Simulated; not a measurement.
Correlation energies from several functionals, in hartree. Species: La55+ [He]; Hs2+ [Rn] 5f14 6d5 7s1; Cs+ [Xe]; Fe3+ [Ar] 3d5. All-electron calculation, non-relativistic Kohn-Sham, PBE, spin-polarised, spherical densities, point nucleus. Program: a radial shooting solver on a logarithmic mesh with Libxc functionals. Every spin shell is full or empty, so the densities are truly spherical. Functionals are evaluated on that one density, not self-consistently.

PW92: La55+ -0.30499; Hs2+ -11.560; Cs+ -5.2404; Fe3+ -2.0229
VWN5: La55+ -0.30559; Hs2+ -11.605; Cs+ -5.2627; Fe3+ -2.0332
PZ: La55+ -0.30666; Hs2+ -11.570; Cs+ -5.2411; Fe3+ -2.0109
Wigner: La55+ -0.11221; Hs2+ -5.6358; Cs+ -2.8925; Fe3+ -1.1359
PBE: La55+ -0.048188; Hs2+ -6.9925; Cs+ -2.9490; Fe3+ -1.0264
PBEsol: La55+ -0.063110; Hs2+ -7.7721; Cs+ -3.3312; Fe3+ -1.1810
LYP: La55+ -0.050219; Hs2+ -5.8891; Cs+ -2.7713; Fe3+ -1.0527
PW91: La55+ -0.077254; Hs2+ -7.4766; Cs+ -3.1838; Fe3+ -1.1228
AM05: La55+ -0.26563; Hs2+ -10.971; Cs+ -4.8891; Fe3+ -1.8581
OP (B88): La55+ -0.083546; Hs2+ -5.8077; Cs+ -2.6951; Fe3+ -1.0195
TPSS: La55+ -0.049225; Hs2+ -6.9820; Cs+ -2.9509; Fe3+ -1.0304
revTPSS: La55+ -0.050970; Hs2+ -7.0273; Cs+ -2.9853; Fe3+ -1.0471
SCAN: La55+ -0.045831; Hs2+ -7.0475; Cs+ -2.9371; Fe3+ -1.0187
r2SCAN: La55+ -0.045831; Hs2+ -7.0469; Cs+ -2.9562; Fe3+ -1.0260

Run times: 4 timed runs behind this took 0.1 to 0.53 s of wall time each, on one thread (processor not recorded).
